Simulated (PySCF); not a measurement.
Isomers of C4H6O2Si.

All values: PBE0/pcSseg-1 (PySCF) at GFN2-xTB geometries, gas phase, one conformer each.

(1) Rank by the lowest IAO charge on any atom, lowest value first.
A. `[O:1]=[C:2]1[CH2:3][CH2:4][C:5](=[O:6])[SiH2:7]1` with O1–C2–C3–C4 154°, C2–C3–C4–C5 36°, C3–C4–C5–O6 153°, C4–C5–Si7–C2 11°
B. `[O:1]=[CH:2][O:3][C:4]1=[CH:5][C@H:6]1[SiH3:7]` with O1–C2–O3–C4 0°, C2–O3–C4–C5 -1°
C. `C[Si@H]1C=CC(=O)O1`
D. `[O:1]=[C:2]=[C:3]([CH:4]=[O:5])[CH2:6][SiH3:7]` with C2–C3–C4–O5 179°, C2–C3–C6–Si7 -107°
E. `[SiH3:1][O:2][c:3]1[cH:4][cH:5][o:6][cH:7]1` with Si1–O2–C3–C4 0°
F. `O=C1OCC=C1[SiH3]`

(2) Rank by LUMO energy, highest first.
A. `[O:1]=[C:2]1[CH2:3][CH2:4][C:5](=[O:6])[SiH2:7]1` with O1–C2–C3–C4 154°, C2–C3–C4–C5 36°, C3–C4–C5–O6 153°, C4–C5–Si7–C2 11°
B. `[SiH3:1][O:2][c:3]1[cH:4][cH:5][o:6][cH:7]1` with Si1–O2–C3–C4 0°
C. `C1(OCC=C1[SiH3])=O`
D. `C[Si@H]1C=CC(=O)O1`
E. `[O:1]=[CH:2][O:3][C:4]1=[CH:5][C@H:6]1[SiH3:7]` with O1–C2–O3–C4 0°, C2–O3–C4–C5 -1°

(3) Rank by the highest IAO charge on any atom, lowest value first.
A. `[SiH3:1][O:2][c:3]1[cH:4][cH:5][o:6][cH:7]1` with Si1–O2–C3–C4 0°
B. `C[Si@H]1C=CC(=O)O1`
C. `O=C1OCC=C1[SiH3]`
D. `[O:1]=[CH:2][O:3][C:4]1=[CH:5][C@H:6]1[SiH3:7]` with O1–C2–O3–C4 0°, C2–O3–C4–C5 -1°

## Answers

(1) C (-0.735 e), E (-0.581 e), D (-0.514 e), F (-0.444 e), B (-0.406 e), A (-0.372 e).

(2) B (0.19 eV), E (-0.93 eV), C (-1.55 eV), D (-1.75 eV), A (-2.08 eV).

(3) D (+0.591 e), C (+0.622 e), A (+0.876 e), B (+1.135 e).

All values together:

```tsv
SMILES	μ (D)	HOMO (eV)	LUMO (eV)	lowest IAO charge (e)	highest IAO charge (e)	lowest Hirshfeld charge (e)	highest Hirshfeld charge (e)
C[Si@H]1C=CC(=O)O1	4.95	-8.00	-1.75	-0.735 (C)	+1.135 (Si)	-0.261 (O)	+0.445 (Si)
O=C=C(C=O)C[SiH3]	1.81	-7.32	-1.81	-0.514 (C)	+0.615 (Si)	-0.222 (O)	+0.313 (Si)
O=C1CCC(=O)[SiH2]1	0.90	-6.63	-2.08	-0.372 (O)	+0.596 (Si)	-0.224 (O)	+0.328 (Si)
O=COC1=C[C@H]1[SiH3]	1.03	-6.86	-0.93	-0.406 (O)	+0.591 (Si)	-0.230 (O)	+0.299 (Si)
O=C1OCC=C1[SiH3]	4.86	-8.05	-1.55	-0.444 (O)	+0.622 (Si)	-0.266 (O)	+0.321 (Si)
[SiH3]Oc1ccoc1	1.43	-6.34	0.19	-0.581 (O)	+0.876 (Si)	-0.198 (O)	+0.394 (Si)
```

Conformers: `[O:1]=[C:2]=[C:3]([CH:4]=[O:5])[CH2:6][SiH3:7]` with C2–C3–C4–O5 179°, C2–C3–C6–Si7 -107°; `[O:1]=[C:2]1[CH2:3][CH2:4][C:5](=[O:6])[SiH2:7]1` with O1–C2–C3–C4 154°, C2–C3–C4–C5 36°, C3–C4–C5–O6 153°, C4–C5–Si7–C2 11°; `[O:1]=[CH:2][O:3][C:4]1=[CH:5][C@H:6]1[SiH3:7]` with O1–C2–O3–C4 0°, C2–O3–C4–C5 -1°; `[SiH3:1][O:2][c:3]1[cH:4][cH:5][o:6][cH:7]1` with Si1–O2–C3–C4 0°.

Timing: 6 timed runs behind this (PBE0/pcSseg-1 NMR shielding; inputs of 13 atoms) took 17 to 69 s of wall time each (median 31 s), on one thread of various Arm Neoverse and Intel Xeon processors (where recorded). Some hosts were shared with other jobs.
